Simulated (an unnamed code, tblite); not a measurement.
Series CdMeX: vertical IE (eV) at several levels, gas phase, relaxed structures; the unnamed code, xTB through tblite. Core potentials for Cd, I in the def2 sets, no spin–orbit coupling. Raw xTB energies of ions are shifted by several eV. The structures are stationary points that may keep the symmetry of their start. Remarks come from the PBE and PBE0 runs and from stability tests at other levels; not every state was tested. HOMO above LUMO (over both spins in singlets and doublets, within one spin in higher multiplets; at PBE or PBE0), or a gap under 0.15 eV within one spin, warns that the state may not be the lowest or that an electron is smeared out.

```
              species               state             geometry  GFN1-xTB  r2SCAN-D4/def2-TZVP  PBE0-D4/def2-TZVP                                                    remarks
       CdMeF (CH3CdF)  singlet to doublet    PBE0-D4/def2-TZVP     14.60                10.64              10.74  gap within one spin near zero at PBE or PBE0 (+1 doublet)
     CdMeCl (CH3CdCl)  singlet to doublet    PBE0-D4/def2-TZVP     13.96                10.21              10.35  gap within one spin near zero at PBE or PBE0 (+1 doublet)
       CdMeI (CH3CdI)  singlet to doublet    PBE0-D4/def2-TZVP     13.25                 9.38               9.46  gap within one spin near zero at PBE or PBE0 (+1 doublet)
     CdMeBr (CH3BrCd)  singlet to doublet    PBE0-D4/def2-TZVP     13.59                 9.92              10.04  gap within one spin near zero at PBE or PBE0 (+1 doublet)
    CdMe(OH) (CH4CdO)  singlet to doublet  r2SCAN-D4/def2-TZVP     14.11                 9.68               9.84  gap within one spin near zero at PBE or PBE0 (+1 doublet)
   CdMe(CN) (C2H3CdN)  singlet to doublet      PBE-D4/def2-SVP     13.65                10.30              10.54                                                          –
   CdMe(CCH) (C3H4Cd)  singlet to doublet     PBE0-D4/def2-SVP     13.37                 9.55               9.75  gap within one spin near zero at PBE or PBE0 (+1 doublet)
   CdMe(NH2) (CH5CdN)  singlet to doublet     PBE-D4/def2-TZVP     12.63                 8.51               8.61                                                          –
 CdMe(SiH3) (CH6CdSi)  singlet to doublet  r2SCAN-D4/def2-TZVP     12.03                 8.55               8.66                                                          –
 CdMe(vinyl) (C3H6Cd)  singlet to doublet      PBE-D4/def2-SVP     12.63                 8.71               8.88                                                          –
CdMe(SeMe) (C2H6CdSe)  singlet to doublet      PBE-D4/def2-SVP     12.51                 8.09               8.10  gap within one spin near zero at PBE or PBE0 (+1 doublet)
  CdMe(OMe) (C2H6CdO)  singlet to doublet     PBE0-D4/def2-SVP     13.44                 8.80               8.87  gap within one spin near zero at PBE or PBE0 (+1 doublet)
```

Question: Estimate the column for PBE-D4/def2-TZVP.

Answer: CdMeF (CH3CdF) 10.68; CdMeCl (CH3CdCl) 10.14; CdMeI (CH3CdI) 9.28; CdMeBr (CH3BrCd) 9.81; CdMe(OH) (CH4CdO) 9.67; CdMe(CN) (C2H3CdN) 10.24; CdMe(CCH) (C3H4Cd) 9.53; CdMe(NH2) (CH5CdN) 8.60; CdMe(SiH3) (CH6CdSi) 8.56; CdMe(vinyl) (C3H6Cd) 8.72; CdMe(SeMe) (C2H6CdSe) 8.08; CdMe(OMe) (C2H6CdO) 8.80.

Over the 12 species that have every level, the mean is 13.31 at GFN1-xTB, 9.34 at PBE-D4/def2-TZVP, 9.36 at r2SCAN-D4/def2-TZVP, 9.49 at PBE0-D4/def2-TZVP.

Run times, on various AMD EPYC, Arm Neoverse and Intel Xeon processors: PBE0-D4/def2-TZVP single point in the unnamed code (36 runs, 6 to 10 atoms), 1.2 s to 1.9 min each on 4 threads; PBE0-D4/def2-TZVP relaxation in the unnamed code (4 runs, 6 atoms), 2.9 to 39 s each on 4 threads; r2SCAN-D4/def2-TZVP relaxation in the unnamed code (2 runs, 7 to 9 atoms), 6 to 11 s each on 4 threads; PBE-D4/def2-SVP relaxation in the unnamed code (3 runs, 7 to 10 atoms), 3.6 to 23 s each on 4 threads; PBE0-D4/def2-SVP relaxation in the unnamed code (2 runs, 8 to 10 atoms), 8 to 29 s each on 4 threads. Each time covers all that its run computed. The hosts were shared with other jobs. The unnamed code was a development build.
